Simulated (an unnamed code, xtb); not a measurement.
**CHBClLi: which of two structures lies lower**

Structure I: a singlet given by its coordinates. Structure II: a singlet given by its coordinates. Both are isolated molecules in the gas phase, relaxed with r2SCAN-D4/def2-SVP.

I (Å):

```csv
atom,x (Å),y (Å),z (Å)
C,-1.1844,-1.6319,0.5132
B,-0.3723,-2.6251,0.9099
Cl,0.5552,-4.0703,1.1716
Li,-1.7895,-2.7882,-0.9532
H,-1.6375,-0.6477,0.5605
```

Close contacts (Å): C1–B2 1.34, C1–Li4 1.96, B2–Cl3 1.74, B2–Li4 2.35, C1–H5 1.08.

II (Å):

```xyz
5

C    -1.1771   -1.2015   -0.0119
B    -1.2777   -2.3880   -0.6097
Cl   -0.7752    0.2537    0.7804
Li    0.7430   -1.6065    0.1979
H    -1.4190   -3.4373   -1.1496
```

Close contacts (Å): C1–B2 1.33, C1–Cl3 1.70, C1–Li4 1.97, B2–Li4 2.31, Cl3–Li4 2.47, B2–H5 1.19.

Estimate which is lower in electronic energy at CCSD(T)/def2-TZVPP, and by roughly how much.

The CCSD(T)/def2-TZVPP calculation puts structure I lower, by 30.3 kcal/mol.

The same difference at several levels:

```json
{"level": "r2SCAN-D4/def2-SVP", "geometry": "r2SCAN-D4/def2-SVP", "E(II) − E(I) (kcal/mol)": "+32.6", "departure from the last row (kcal/mol)": "+2.3", "job, with rough time for the two": "optimisation, 79 s"}
{"level": "HF/def2-TZVPP", "geometry": "r2SCAN-D4/def2-SVP", "E(II) − E(I) (kcal/mol)": "+33.4", "departure from the last row (kcal/mol)": "+3.1", "job, with rough time for the two": "part of the CCSD(T) run"}
{"level": "MP2/def2-TZVPP", "geometry": "r2SCAN-D4/def2-SVP", "E(II) − E(I) (kcal/mol)": "+30.4", "departure from the last row (kcal/mol)": "+0.1", "job, with rough time for the two": "part of the CCSD(T) run"}
{"level": "CCSD(T)/def2-TZVPP", "geometry": "r2SCAN-D4/def2-SVP", "E(II) − E(I) (kcal/mol)": "+30.3", "departure from the last row (kcal/mol)": "", "job, with rough time for the two": "single point, 70 s"}
```

The levels shown agree on the order. The largest departure from CCSD(T)/def2-TZVPP is that of HF/def2-TZVPP, 3.1 kcal/mol. Levels run at GFN2-xTB geometries aren't shown.

With harmonic frequencies from r2SCAN-D4/def2-SVP (ideal gas, rigid rotor, one conformer each, 298.15 K, 1 atm): on the last row, ΔE + ΔZPE = +29.7, ΔH = +29.7, ΔG = +30.0 kcal/mol.

The correlated steps freeze 7 core orbitals; the last core shell of Li is correlated, in a basis made for valence electrons. Codes used: unnamed code; the last row on 1 thread of Intel(R) Xeon(R) Processor @ 2.50GHz (Skylake/Cascade Lake) on a shared host.

Hardware: 12 timed runs behind this (inputs of 5 atoms), on one thread of Intel Xeon at 2.5 GHz (Skylake/Cascade Lake). The machines were shared with other jobs. The unnamed code was a development build.
